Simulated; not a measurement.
Values are calculated unless marked as measured or tabulated.
Ionisation ladder of uranium, from U LXXXIX to U XCII. Each ion is in the ground configuration listed by NIST, and IE = E(next ion) - E(this ion), with E = 0 for the bare nucleus. Code: a radial shooting solver on a logarithmic mesh with Libxc functionals. Model: scalar-relativistic Kohn-Sham, r2SCAN, spin-polarised, spherical densities, finite nucleus; open shells are filled with parallel spins first (spin-orbit coupling, left out, can overturn this in heavy ions); meta-GGA in the generalised Kohn-Sham scheme; Fermi nuclear charge, rms radius 5.8571 fm.

species   configuration  E (hartree)  IE, Delta-SCF (eV)  -e(HOMO) (eV)   HOMO  <r> HOMO (bohr)  IE, NIST (eV)    kind  error (eV)
U LXXXIX       [He] 2s2  -12042.0884               32468          32325     2s           0.0554          32400  theory       +67.9
U XC           [He] 2s1  -10848.9168               32921          32774  2s up           0.0552          32837  theory       +84.8
U XCI              [He]   -9639.0826              130183         129553     1s           0.0136         129570  theory      +613.0
U XCII              1s1   -4854.9475              132110         131475  1s up           0.0135       131816.2  theory      +293.7

Reference values: NIST Atomic Spectra Database (exp. = measured, semi-emp. = semi-empirical, theory = theoretical value adopted there). Errors are taken from the NIST values before rounding. The ionisation energy per charge of the ion left behind rises most, in proportion, at U XCI ([He]), from 365.79 to 1430.6 eV.

Run times: 4 timed runs behind this needed 0.02 to 0.05 s of wall time each, on one thread (processor not recorded).
